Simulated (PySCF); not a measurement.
**Ionisation energy of At by level of theory**

At [Xe] 4f14 5d10 6s2 6p5 (2P) → At⁺ [Xe] 4f14 5d10 6s2 6p4 (3P), as a difference of total energies. All numbers are calculated (PySCF 2.14, scalar relativity by spin-free X2C-1e, in aug-cc-pVTZ-DK3 (9s8p6d3f, 84 functions)). Correlated levels: valence: [Xe] 4f14 5d10 frozen. The calculations carry no spin-orbit coupling.

| method | ionisation energy (eV) | difference from reference (eV) |
| --- | --- | --- |
| UHF | 8.985 | -0.333 |
| MP2 (valence) | 9.693 | +0.375 |
| SCS-MP2 (valence) | 9.697 | +0.379 |
| CCSD (valence) | 9.725 | +0.407 |
| CCSD(T) (valence) | 9.765 | +0.447 |

Reference: 9.318 eV (measured; NIST Atomic Spectra Database, ionization energies).

Spin-orbit coupling is strong in these open shells (close to jj coupling). The scalar numbers leave it out and a first-order estimate fails, so it can dominate the gap to the real levels.

Errors of the correlated levels include the incompleteness of this basis and the frozen core.
